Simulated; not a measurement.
Basis sets compared for Mn(S2COMe)3 (C₆H₉MnO₃S₆). Charge 0, multiplicity 5. Geometry r2SCAN-D4/def2-SVP. The program on 2 threads of AMD EPYC 7R13 on a shared host and a share (18 GiB) of an NVIDIA H100 80GB HBM3; times are rough, and most runs start from earlier orbitals.

```xyz
25

Mn    0.3480   -0.0100   -0.4157
S     1.4036    2.0976   -0.7642
C    -0.1205    2.8019   -0.3915
O    -0.1395    4.1264   -0.4377
C    -1.3578    4.8163   -0.1509
S    -1.4683    1.8596   -0.0037
H    -1.1210    5.8818   -0.2531
H    -2.1425    4.5205   -0.8635
H    -1.6966    4.5867    0.8707
S     2.5275   -1.3906   -0.2461
C     2.2517   -1.0911    1.3907
O     3.1316   -1.5621    2.2613
C     2.9523   -1.3174    3.6574
S     0.8733   -0.1951    1.9137
H     3.8027   -1.8013    4.1519
H     2.9533   -0.2358    3.8627
H     2.0040   -1.7543    4.0069
S    -0.0980   -0.3620   -2.7339
C    -1.0419   -1.6593   -2.1589
O    -1.6362   -2.4222   -3.0531
C    -2.4200   -3.5385   -2.6128
S    -1.1622   -1.9061   -0.4766
H    -2.7969   -4.0085   -3.5278
H    -1.7935   -4.2422   -2.0444
H    -3.2530   -3.1943   -1.9815
```

Single mean-field runs in def2-TZVP are fitted with def2-universal-jkfit. At PBE0-D4/def2-SVP, PBE0-D4/def2-TZVP the charge 0 quintet is spin-contaminated (final ⟨S²⟩ up to 6.20, 6.00 for a pure state). The order of the spin states hangs on the level: the triplet lies 0.09 eV below the quintet at PBE-D4/def2-TZVP, but 0.56 eV above it at PBE0-D4/def2-TZVP.

Binding counts from free atoms (Mn sextet, S triplet, C triplet, O triplet, H doublet) in the same basis, without a counterpoise term.

| level | functions | energy (Eh) | HOMO (eV) | LUMO (eV) | binding per atom (eV) | wall time |
| --- | --- | --- | --- | --- | --- | --- |
| PBE-D4/def2-SVP | 310 | -3997.0531 | -4.05 | -3.69 | 4.30 | 4.6 s |
| PBE0-D4/def2-SVP | 310 | -3997.2512 | -5.69 | -3.63 | 4.11 | 4.5 s |

(1) Estimate the rows for PBE-D4/def2-TZVP, PBE0-D4/def2-TZVP (with forces).

Results:

(1) 
```
                          level  functions  energy (Eh)  HOMO (eV)  LUMO (eV)  binding per atom (eV)  wall time
               PBE-D4/def2-TZVP        600   -3998.5625      -4.14      -3.75                      –      4.2 s
PBE0-D4/def2-TZVP (with forces)        600   -3998.7466      -5.69      -3.57                   4.08        8 s
```
